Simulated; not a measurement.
Reaction (formal exchange of groups at the Si–N bond): `BN([SiH3])[SiH2]C` + `F[SiH]1[O][GeH2]1` → `F[Si@H]1[O][Ge@H]1[SiH3]` + `BN[SiH2]C`

Isolated molecules relaxed with PBE0-D4/def2-TZVP; ΔE leaves out vibrations. CCSD(T)/CBS adds triple-zeta CCSD(T) − MP2 to the extrapolated MP2 energy (def2 sets, frozen cores). This one scheme is used for every species. DFT in def2-TZVPP. B3LYP here is the variant with VWN-RPA as its local correlation; programs differ in this. For Ge outer-core shells are correlated without core-valence functions, which leaves a few kJ/mol of doubt a bond. Scalar relativity is left out up to krypton. One conformer a species, not always the lowest.

CCSD(T)/CBS gives +0.17 eV.

Q: Another level gave +0.06 eV. Which?
A. MP2/def2-TZVPP
B. B3LYP/def2-TZVPP
C. PBE-D4/def2-TZVPP
D. CCSD/def2-TZVPP

A: B. B3LYP 0.06, CCSD/def2-TZVPP 0.19, MP2/def2-TZVPP 0.24, PBE-D4 -0.01 eV.

Largest T1 diagnostic among the species: 0.015.

From PBE to PBE0 (25 % exact exchange), in def2-TZVPP and without D4, ΔE moves by +0.07 eV. The D4 term adds +0.07 eV with B3LYP and +0.04 eV with PBE0; it sums over pairs of atoms, weighted by their polarisabilities, and B3LYP, whose exchange is more repulsive, gets the larger term.

CCSD(T)/CBS has its own doubt, a few kJ/mol and more with outer-core shells, so smaller differences from it don't rank the levels.

Wall times of runs on species here (7 to 15 atoms): PBE-D4/def2-TZVPP single point (4 runs), 3 to 4.6 s each on 2 to 4 threads, plus one NVIDIA H100 GPU for one of the runs; PBE0-D4/def2-TZVP vibrational analysis (3 runs), 90 s to 3.8 min each on 2 threads, plus one NVIDIA H100 GPU for one of the runs. They ran on AMD EPYC 7R13 or Arm Neoverse V1 (where recorded). Some hosts and some GPUs were shared, and the program was a development build.
